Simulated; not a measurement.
`[OH][Ga]([Cl])[O][SiH3]` + `CCC([SiH3])Cl` → `[SiH3]CC([SiH3])Cl` + `C[O][Ga]([OH])[Cl]`  (redistribution)

Isolated molecules relaxed with PBE0-D4/def2-TZVP; ΔE leaves out vibrations. CBS: MP2 limit from def2 TZ/QZ plus the TZ coupled-cluster correction, frozen cores. DFT in def2-TZVPP. B3LYP here is the variant with VWN-RPA as its local correlation; programs differ in this. For Ga outer-core shells are correlated without core-valence functions, which leaves a few kJ/mol of doubt a bond. Scalar relativity is left out up to krypton. Each species was taken in one conformer, which may not be the lowest.

| level | ΔE (kcal/mol) | difference from CCSD(T)/CBS |
| --- | --- | --- |
| PBE-D4 | 35.8 | -5.3 |
| r2SCAN-D4 | 39.5 | -1.6 |
| PBE0-D4 | 38.2 | -2.9 |
| B3LYP-D4 | 39.2 | -1.9 |
| ωB97X-V | 39.7 | -1.4 |
| ωB97M-V | 40.0 | -1.1 |
| B2PLYP | 41.1 | 0.0 |
| PBE | 36.2 | -4.9 |
| B3LYP | 39.9 | -1.2 |
| HF/def2-TZVPP | 45.2 | 4.1 |
| MP2/def2-TZVPP | 42.6 | 1.5 |
| SCS-MP2/def2-TZVPP | 42.6 | 1.5 |
| CCSD/def2-TZVPP | 41.8 | 0.7 |
| SCS-MP2/def2-QZVPP | 42.8 | 1.7 |
| HF/CBS(def2) | 45.5 | 4.4 |
| CCSD/CBS(def2) | 41.9 | 0.8 |
| CCSD(T)/CBS | 41.1 | 0 |

Largest T1 diagnostic among the species: 0.013.

From PBE to PBE0 (25 % exact exchange), in def2-TZVPP and without D4, ΔE moves by +2.4 kcal/mol. In def2-TZVPP, CCSD(T) changes the Hartree–Fock value by −4.2 kcal/mol (the triples alone add −0.8 kcal/mol) and MP2 changes it by −2.6 kcal/mol.

CCSD(T)/CBS has its own doubt, a few kJ/mol and more with outer-core shells, so smaller differences from it don't rank the levels.

Wall-clock times of runs on species here (9 to 14 atoms): PBE-D4/def2-TZVPP single point (4 runs), 2 to 4 s each on 2 to 4 threads, plus one NVIDIA H100 GPU for one of the runs; PBE0-D4/def2-TZVP vibrational analysis, 4 min on 4 threads. They ran on AMD EPYC 7R13 or Arm Neoverse V2. The hosts and some GPUs were shared, so the times are rough. The program was a development build.
